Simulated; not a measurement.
Input (RI-MP2/def2-TZVPPD):
A basis named .json is the Basis Set Exchange file of that set.

Input:
```yaml
crystal:
  periodic: [false, false, false]
  atoms:
    - {symbol: Li, position_ang: [-0.00000000, -0.00000000, -2.26434073]}
    - {symbol: I, position_ang: [0.00000000, 0.00000000, 0.12817023]}
basis:
  gaussian:
    orbitals: def2-TZVPPD.json
    fitting: {mean_field: def2-universal-jkfit, correlation: def2-TZVPPD-RIFIT.json}
total_charge: 1
magnetization: {spin_polarized: true, initial_magnetization: 1}
correlation: {method: mp2, electrons: outside_noble_gas}
```

Output:

```
Functional definition: HF
integrals: 0.02 GiB planned
269 factors; integrals over basis functions are off by at most 2.9e0 eV
258 factors; integrals over basis functions are off by at most 6.7e-1 eV
mean field: 0.12 GiB planned
mean field evaluation 1: about -8269.2871 eV, gradient 1.1e1 eV
mean field evaluation 2: about -8269.7725 eV, gradient 4.5e0 eV
mean field evaluation 4: about -8269.8290 eV, gradient 2.5e-1 eV
mean field evaluation 8: about -8269.8265 eV, gradient 5.0e-1 eV
mean field evaluation 16: about -8269.0801 eV, gradient 8.2e-1 eV
mean field evaluation 32: about -8269.0110 eV, gradient 5.9e-1 eV
mean field -8269.82966942 eV, -303.9106348592 hartree, gradient 8.5e-7 eV, S^2 0.759783; 9 other end points of the search recorded, 0 dependent functions left out
10 core orbitals not correlated
reference -8269.82966942 eV, -303.9106348592 hartree; 4, 3 occupied and 67, 68 virtual orbitals, 258 factors
second order -3.09842183 eV of doubles, -0.00000000 eV of singles
Total energy: -8272.92809125 eV, -304.0244997613 hartree
```
